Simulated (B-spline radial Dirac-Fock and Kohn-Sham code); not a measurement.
**Cf⁹⁵⁺: scattering cross sections and density moments**

System: Cf⁹⁵⁺ in the configuration [He] 2s1.

Calculated with a radial B-spline solver, using relativistic Hartree-Fock (Dirac-Fock) wave functions, averaged over the configuration.

```
Sum of ⟨r⟩                          : 0.07393 bohr
Sum of ⟨r²⟩                         : 0.003368 bohr²
Sum of ⟨1/r⟩                        : 313.34 per bohr
Langevin diamagnetic susceptibility : -0.00267 × 10⁻⁶ cm³/mol
Lamb shielding (α²/3)Σ⟨1/r⟩         : 5562 ppm
```

Coherent scattering is the Thomson cross section weighted by f₀², without anomalous dispersion; incoherent scattering is Klein-Nishina weighted by S. The Lamb formula is the non-relativistic shielding expression. Electron correlation is left out. A dash stands where the photon energy is too low for the impulse approximation behind that column.

```
hν (keV)  coherent (b)  incoherent (b)  incoherent per electron (b)
       1         5.987               –                            –
       2         5.986               –                            –
      10         5.955               –                            –
      20         5.862               –                            –
      50         5.296               –                            –
     100         4.062               –                            –
     500        0.8996          0.6092                        0.203
    1000        0.2986          0.5390                        0.180
```

Incoherent scattering overtakes coherent scattering between 500 and 1000 keV.
